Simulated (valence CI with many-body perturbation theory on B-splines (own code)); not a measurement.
## E1 line list for Bk89+

Method: configuration interaction combined with many-body perturbation theory (CI+MBPT): six valence electrons over a frozen Dirac-Fock core [He], radial functions for each j: 9 s, 9 p, 8 d, 6 f, 3 g, 1 h, with the one-electron correlation potential Σ1, the two-electron term Σ2, the three-electron term Σ3, Breit, model QED; selected CI, second order for the rest, scaled by the run's own slope (own B-spline code, finite nucleus).

No measured spectrum was set against this ion. As an estimate, large intervals hold to a few tenths of a per cent, small ones and those within an open d or f shell to about a per cent. Among the levels kept, up to 1800 cm⁻¹ of a level comes from second order outside the variational space, and about a tenth of that is noise between levels of different J, which matters for small intervals.

Lines 101 to 150 of 219 in falling wavelength, among levels below 20887 eV, chosen from the strongest by gf and those to the six lowest levels. Wavelengths and rates use the calculated energies. Electric multipoles are in the length gauge with retardation, E1 and E2 with the static RPA response of the core. Weak lines are less certain than strong ones. Lines between different terms over intervals too small for the method are left out, as are lines whose strength nearly cancels. The highest levels of a list are the least certain.

Levels are named by their leading jj configuration (3d3/2^4 stands for four electrons in 3d with j = 3/2), which in mixed levels can hold well under half, so a name can repeat and another be missing. Letters in brackets count levels of one name in rising energy.

```csv
λ vac (nm),Upper,Lower,A (s⁻¹),log gf,Branch %
0.2181,(2s 2p1/2^2 2p3/2^2 3s) J=3,(2s^2 2p1/2^2 2p3/2 3s) J=2,5.33e+13,-0.57,24.9
0.2178,(2s 2p1/2^2 2p3/2^2 3p1/2) J=3,(2s^2 2p1/2^2 2p3/2 3p1/2) J=2,5.25e+13,-0.58,3.0
0.2178,(2s 2p1/2^2 2p3/2^2 3p1/2) J=2 [a],(2s^2 2p1/2^2 2p3/2 3p1/2) J=1,4.70e+13,-0.78,6.2
0.2177,(2s 2p1/2^2 2p3/2^2 3p1/2) J=2 [a],(2s^2 2p1/2^2 2p3/2 3p1/2) J=2,6.22e+12,-1.66,0.8
0.2168,(2s 2p1/2^2 2p3/2^2 3s) J=2 [a],(2s^2 2p1/2^2 2p3/2 3s) J=1,3.07e+13,-0.97,3.0
0.2163,(2s 2p1/2^2 2p3/2^2 3s) J=2 [a],(2s^2 2p1/2^2 2p3/2 3s) J=2,3.25e+13,-0.94,3.2
0.2146,(2s 2p1/2^2 2p3/2^3) J=2,(2s^2 2p1/2^2 2p3/2^2) J=2,1.65e+14,-0.24,99.9
0.2136,(2s 2p1/2 2p3/2^4) J=0,(2s^2 2p1/2 2p3/2^3) J=1,3.32e+14,-0.64,99.7
0.2133,(2s 2p1/2^2 2p3/2^3) J=1,(2s^2 2p1/2^2 2p3/2^2) J=0,1.08e+14,-0.65,27.0
0.2126,(2p1/2^2 2p3/2^4) J=0,(2s 2p1/2^2 2p3/2^3) J=1,6.66e+14,-0.35,99.9
0.2126,(2s 2p1/2 2p3/2^4) J=1,(2s^2 2p1/2 2p3/2^3) J=2,2.87e+14,-0.23,83.5
0.2124,(2s 2p1/2^2 2p3/2^2 3s) J=1 [a],(2s^2 2p1/2^2 2p3/2 3s) J=1,2.66e+13,-1.27,4.0
0.2120,(2s 2p1/2^2 2p3/2^2 3s) J=1 [b],(2s^2 2p1/2^2 2p3/2 3s) J=1,2.91e+14,-0.23,21.9
0.2120,(2s 2p1/2 2p3/2^4) J=1,(2s^2 2p1/2 2p3/2^3) J=1,5.52e+13,-0.95,16.1
0.2120,(2s 2p1/2^2 2p3/2^2 3s) J=1 [a],(2s^2 2p1/2^2 2p3/2 3s) J=2,1.52e+14,-0.51,22.8
0.2119,(2s 2p1/2^2 2p3/2^2 3p1/2) J=1 [a],(2s^2 2p1/2^2 2p3/2 3p1/2) J=1,2.07e+13,-1.38,1.1
0.2119,(2s 2p1/2^2 2p3/2^2 3p1/2) J=1 [a],(2s^2 2p1/2^2 2p3/2 3p1/2) J=2,1.57e+14,-0.50,8.3
0.2119,(2s 2p1/2^2 2p3/2^2 3p1/2) J=1 [b],(2s^2 2p1/2^2 2p3/2 3p1/2) J=1,2.93e+14,-0.23,14.0
0.2118,(2s 2p1/2^2 2p3/2^2 3p1/2) J=1 [b],(2s^2 2p1/2^2 2p3/2 3p1/2) J=2,4.97e+13,-1.00,2.4
0.2118,(2s 2p1/2^2 2p3/2^2 3p1/2) J=2 [b],(2s^2 2p1/2^2 2p3/2 3p1/2) J=1,3.39e+13,-0.94,2.5
0.2118,(2s 2p1/2^2 2p3/2^2 3p1/2) J=0,(2s^2 2p1/2^2 2p3/2 3p1/2) J=1,1.75e+14,-0.93,95.0
0.2118,(2s 2p1/2^2 2p3/2^2 3p1/2) J=2 [b],(2s^2 2p1/2^2 2p3/2 3p1/2) J=2,3.07e+14,0.01,22.3
0.2116,(2s 2p1/2^2 2p3/2^2 3s) J=2 [b],(2s^2 2p1/2^2 2p3/2 3s) J=1,4.67e+13,-0.80,9.6
0.2115,(2s 2p1/2^2 2p3/2^2 3s) J=1 [b],(2s^2 2p1/2^2 2p3/2 3s) J=2,5.45e+13,-0.96,4.1
0.2111,(2s 2p1/2^2 2p3/2^2 3s) J=2 [b],(2s^2 2p1/2^2 2p3/2 3s) J=2,2.78e+14,-0.03,56.9
0.2103,(2s 2p1/2^2 2p3/2^2 3s) J=0,(2s^2 2p1/2^2 2p3/2 3s) J=1,1.68e+14,-0.95,26.4
0.2099,(2s 2p1/2^2 2p3/2^3) J=1,(2s^2 2p1/2^2 2p3/2^2) J=2,2.92e+14,-0.24,72.9
0.1384,(2s^2 2p1/2^2 2p3/2 3p1/2) J=2,(2s 2p1/2^2 2p3/2^3) J=1,2.46e+10,-4.45,0.2
0.1384,(2s^2 2p1/2^2 2p3/2 3p1/2) J=1,(2s 2p1/2^2 2p3/2^3) J=1,1.19e+10,-4.99,0.2
0.1365,(2s^2 2p1/2^2 2p3/2 3p1/2) J=2,(2s 2p1/2^2 2p3/2^3) J=2,1.51e+09,-5.68,0.0
0.1365,(2s^2 2p1/2^2 2p3/2 3p1/2) J=1,(2s 2p1/2^2 2p3/2^3) J=2,4.02e+10,-4.47,0.5
0.1303,(2s^2 2p1/2^2 2p3/2 3s) J=2,(2s^2 2p1/2 2p3/2^3) J=2,4.34e+09,-5.26,0.0
0.1302,(2s^2 2p1/2^2 2p3/2 3s) J=1,(2s^2 2p1/2 2p3/2^3) J=2,1.48e+09,-5.95,0.0
0.1301,(2s^2 2p1/2^2 2p3/2 3s) J=2,(2s^2 2p1/2 2p3/2^3) J=1,6.34e+08,-6.09,0.0
0.1299,(2s^2 2p1/2^2 2p3/2 3s) J=1,(2s^2 2p1/2 2p3/2^3) J=1,7.48e+09,-5.25,0.0
0.1187,(2s^2 2p1/2^2 2p3/2 3p3/2) J=1,(2s 2p1/2^2 2p3/2^3) J=1,4.62e+09,-5.53,0.0
0.1182,(2s^2 2p1/2^2 2p3/2 3p3/2) J=2,(2s 2p1/2^2 2p3/2^3) J=1,1.42e+09,-5.83,0.0
0.1178,(2s^2 2p1/2^2 2p3/2 3p3/2) J=0,(2s 2p1/2^2 2p3/2^3) J=1,3.37e+11,-4.15,0.8
0.1173,(2s^2 2p1/2^2 2p3/2 3p3/2) J=3,(2s 2p1/2^2 2p3/2^3) J=2,3.85e+10,-4.26,0.1
0.1173,(2s^2 2p1/2^2 2p3/2 3p3/2) J=1,(2s 2p1/2^2 2p3/2^3) J=2,1.20e+11,-4.13,0.4
0.1168,(2s^2 2p1/2^2 2p3/2 3p3/2) J=2,(2s 2p1/2^2 2p3/2^3) J=2,5.38e+10,-4.26,0.2
0.1138,(2s 2p1/2 2p3/2^4) J=1,(2s^2 2p1/2^2 2p3/2^2) J=0,2.01e+09,-5.93,0.0
0.1128,(2s 2p1/2 2p3/2^4) J=1,(2s^2 2p1/2^2 2p3/2^2) J=2,3.06e+11,-3.76,0.1
0.1092,(2s^2 2p1/2^2 2p3/2 3d3/2) J=2,(2s^2 2p1/2 2p3/2^3) J=2,8.56e+09,-5.12,0.0
0.1091,(2s^2 2p1/2^2 2p3/2 3d3/2) J=3,(2s^2 2p1/2 2p3/2^3) J=2,1.58e+09,-5.71,0.0
0.1090,(2s^2 2p1/2^2 2p3/2 3d3/2) J=2,(2s^2 2p1/2 2p3/2^3) J=1,4.07e+10,-4.44,0.0
0.1090,(2s^2 2p1/2^2 2p3/2 3d3/2) J=1,(2s^2 2p1/2 2p3/2^3) J=2,3.20e+10,-4.77,0.0
0.1088,(2s^2 2p1/2^2 2p3/2 3d3/2) J=1,(2s^2 2p1/2 2p3/2^3) J=1,1.60e+09,-6.07,0.0
0.1087,(2s^2 2p1/2^2 2p3/2 3d3/2) J=0,(2s^2 2p1/2 2p3/2^3) J=1,1.93e+10,-5.47,0.1
0.1059,(2s^2 2p1/2^2 2p3/2 3d5/2) J=2,(2s^2 2p1/2 2p3/2^3) J=2,2.59e+09,-5.66,0.0
```

Task: How does gf follow from A for the line at 0.1088 nm?

Result: gf = 1.4992 × (2J+1)_upper × A / σ², with σ = 91872324 cm⁻¹ and 2J+1 = 3: gf = 8.53e-07.

Cost: the calculation behind this took 4.7 min (wall time) on one thread of Intel Xeon at 2.3 GHz. The host was shared with other jobs.
